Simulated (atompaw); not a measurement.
**einsteinium: PAW (atompaw) pseudisation with PBEsol, scalar-relativistic reference atom.**

- Element: Es (Z = 99)
- Generator: atompaw 4.2.0.5
- Type: PAW
- Functional: PBEsol
- Relativity: scalar-relativistic
- Frozen core: [Rn]
- Valence charge: 13
- Reference configuration: 5f11 6d0 7s1.5 7p0.5
- Partial waves: 7s (bound): rc 2.95 bohr; 7s channel at 0.85 Ry: rc 2.95 bohr; 7p (bound): rc 3.00 bohr; 7p channel at 2.4 Ry: rc 3.00 bohr; 6d (bound, empty): rc 3.00 bohr; 6d channel at 5.15 Ry: rc 2.70 bohr; 5f (bound): rc 0.90 bohr; 5f channel at -0.05 Ry: rc 0.90 bohr
- Local potential: troulliermartins scheme with l = 4 at 0 Ry, radius 2.70 bohr
- Core correction: smooth core density matched at 2.25 bohr
- Augmentation charge: sinc compensation charge, radius 2.95 bohr; PAW radius 3.00 bohr; waves and projectors: custom polynom gramschmidtortho

All-electron outer shells of the reference configuration (PBEsol, scalar-relativistic, ld1.x):

| shell | level (eV) | outermost node (bohr) | outermost maximum (bohr) |
| --- | --- | --- | --- |
| 6s | -59.25 | 0.67 | 1.17 |
| 6p | -25.58 | 0.77 | 1.43 |
| 5f | -5.53 | 0.38 | 0.84 |
| 7s | -4.64 | 1.53 | 3.17 |
| 6d | -1.31 | 0.93 | 2.35 |
| 7p | -1.27 | 2.01 | 4.92 |

What the tests gave:

* Cutoffs needed: 230 Ry and over 300 Ry (the cutoffs (Ry, on a coarse ladder) from which the occupation-weighted sum of valence levels, in a spherical-Bessel basis at the reference potential, stays within 10 and 1 mRy of its value at 400 Ry)
* Ghost test: ghost states, extra bound levels that the all-electron valence spectrum of the same l lacks: s at -92.1 eV, p at -26.6 eV; a true bound ghost makes a file unfit for plane-wave use (spherical-Bessel basis up to 400 Ry, 20 bohr box)
* Lowest eigenvalue of the overlap operator: 0.16 (s channel)
* Overlap eigenvalues printed by atompaw (projector basis): 0.288, 0.469, 0.496, 0.95, 3.19, 11.2, 123, 1.04e+03
* Share of each valence orbital outside the PAW sphere: 7s 70 %, 7p 95 %, 6d 56 %, 5f 1 %

Generation and tests took about 8.4 s on one core of a shared server CPU.
